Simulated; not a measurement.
The same ligand exchange along the group F, Cl, Br.

Gas-phase electronic energies from the program, PBE0-D4/def2-TZVP geometries. CCSD(T)/CBS adds triple-zeta CCSD(T) − MP2 to the extrapolated MP2 energy (def2 sets, frozen cores). This one scheme is used for every species. DFT in def2-TZVPP. def2 core potentials past Kr. For Br, Sn outer-core shells are correlated without core-valence functions, which leaves a few kJ/mol of doubt a bond. Scalar relativity is left out up to krypton. One conformer a species, not always the lowest.

| reaction | ωB97M-V (kJ/mol) |
| --- | --- |
| `[CH3][Sn][F]` + CH₃OH → `C[O][Sn][CH3]` + H–F | 43 |
| `[CH3][Sn][Cl]` + CH₃OH → `C[O][Sn][CH3]` + HCl | 74 |
| `[CH3][Sn][Br]` + CH₃OH → `C[O][Sn][CH3]` + HBr | 88 |

(1) Give the CCSD(T)/CBS values in the same order. (Estimate.)

Largest T1 diagnostic: 0.017, for `C[O][Sn][CH3]`.

## Answers

(1) The calculation gave: 34, 71, 87 kJ/mol.

Wall times of runs on species here: PBE0-D4/def2-TZVP vibrational analysis (8 runs), 1.2 to 57 s each. They ran on 2 to 4 threads of AMD EPYC 7R13 or Arm Neoverse V2 (where recorded), plus one NVIDIA H100 GPU for one of the runs. Some shared hosts and GPUs; development build.
